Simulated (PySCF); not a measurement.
## Ra(OCH3)2: one run

Ra(OCH3)2 (singlet). PySCF 2.14.0, RKS B3LYP, Ra CRENBL with ECP78, O def2-SVP, C def2-SVP, H def2-SVP; non-relativistic Hamiltonian with scalar-relativistic core potentials where named; density fitting; no spin-orbit coupling. Purpose: singlet excitations, Tamm-Dancoff B3LYP.

```python
mol = gto.M(atom='''
Ra    -0.00000     0.00000    -0.00000
O      0.00000    -0.00000     2.43419
C      0.00000    -0.00000     3.81424
H     -1.00268    -0.24099     4.26670
H      0.71004    -0.74785     4.26670
H      0.29264     0.98884     4.26670
O     -0.00000     0.00000    -2.43419
C     -0.00000     0.00000    -3.81424
H     -1.00267     0.24100    -4.26670
H      0.71005     0.74784    -4.26670
H      0.29262    -0.98884    -4.26670''',
    basis={'Ra': 'CRENBL', 'O': 'def2-SVP', 'C': 'def2-SVP', 'H': 'def2-SVP'},
    ecp={'Ra': 'CRENBL'},
    charge=0, spin=0)
mf = dft.RKS(mol, xc='B3LYP')
mf.grids.atom_grid = (50, 194)
mf = mf.density_fit()  # fitting sets: Ra AutoAux, O def2-universal-JKFIT, C def2-universal-JKFIT, H def2-universal-JKFIT
mf.conv_tol = 1e-08; mf.max_cycle = 55
mf.kernel(dm0)  # dm0: converged density of the relaxed state
td = mf.TDA(); td.nstates = 8; td.kernel()
```

Run from Python with OMP_NUM_THREADS=2; the lines above give its settings. Where DIIS fails, smearing, a level shift and second-order steps follow.
It took 43 s on 2 threads of Arm Neoverse V2 (shared host), from an already converged density.

**Question.** Where do the frontier levels lie, over both spins?

**Answer.** HOMO -5.17 eV, LUMO -1.85 eV. 

**Question.** What are the Mulliken charges and spins?

**Answer.** 
```tsv
atom	charge (e)	spin (e)
Ra1	1.166	0.000
O2	-0.669	0.000
C3	0.207	0.000
H4	-0.040	0.000
H5	-0.040	0.000
H6	-0.040	0.000
O7	-0.669	0.000
C8	0.207	0.000
H9	-0.040	0.000
H10	-0.040	0.000
H11	-0.040	0.000
```

**Question.** Which singlet excitations follow (Tamm-Dancoff, 8 states)?

**Answer.** 
| state | eV | oscillator strength |
| --- | --- | --- |
| 1 | 2.49 | 0.0143 |
| 2 | 2.49 | 0.0143 |
| 3 | 2.80 | 0.0000 |
| 4 | 2.81 | 0.0000 |
| 5 | 4.06 | 0.0001 |
| 6 | 4.07 | 0.0000 |
| 7 | 4.10 | 0.0132 |
| 8 | 4.10 | 0.0132 |
Functionals without range separation put charge-transfer states too low; the basis has no diffuse functions.

The geometry was relaxed with PBE (Ra CRENBL with ECP78, O def2-SVP, C def2-SVP, H def2-SVP).
